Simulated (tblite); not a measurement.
Computed with GFN2-xTB (tblite): harmonic, unscaled wavenumbers at the GFN2-xTB geometry, gas phase. Errors from tens to a few hundred cm⁻¹ against measured bands are possible. One conformer each. Open shells enter through the occupations alone, without spin polarisation, and single modes of such species can be off by tens of per cent. Thermal functions are those of the rigid rotor and harmonic oscillator, without mixing of conformers.

Task: Order these by their zero-point energy, highest first (kJ/mol).
A. `C1(C[C@H](C[CH2])C=1)C` [radical]
B. `C[C@@]1(C2CC2)[CH]C1` [radical]
C. `C=C=C(C)C[CH]C` [radical]
D. `C[C@@H]1C(C)=C[CH]C1` [radical]
E. `FC(=C(F)/[C]=C\C(N)=O)F` [radical]

Result: D (410.5), B (407.6), A (403.1), C (397.2), E (188.3).

```csv
SMILES,atoms,mass (u),symmetry number,modes under 300 cm⁻¹,ZPE (kJ/mol),S translation (J/(mol K)),S rotation,S vibration,S spin,S,Cp
CC1=C[CH]C[C@@H]1C,18,95.09,1,5,410.5,165.7,114.1,76.4,5.8,361.9,127.8
C[C@@]1(C2CC2)[CH]C1,18,95.09,1,5,407.6,165.7,114.0,75.6,5.8,361.0,129.8
[CH2]C[C@@H]1C=C(C)C1,18,95.09,1,6,403.1,165.7,114.9,92.6,5.8,379.0,136.4
C=C=C(C)C[CH]C,18,95.09,1,7,397.2,165.7,117.1,126.2,5.8,414.7,146.9
NC(=O)/C=[C]\C(F)=C(F)F,13,150.02,1,7,188.3,171.3,126.3,144.3,5.8,447.7,160.5
```

Entropies and Cp are for 298.15 K and 1 bar.

Time and hardware: 5 timed runs behind this (GFN2-xTB harmonic vibrations; inputs of 13 to 18 atoms) took 0.42 to 0.52 s of wall time each (median 0.44 s), on one thread of Arm Neoverse V1 or Arm Neoverse V2. The hosts were shared, so the times are rough.
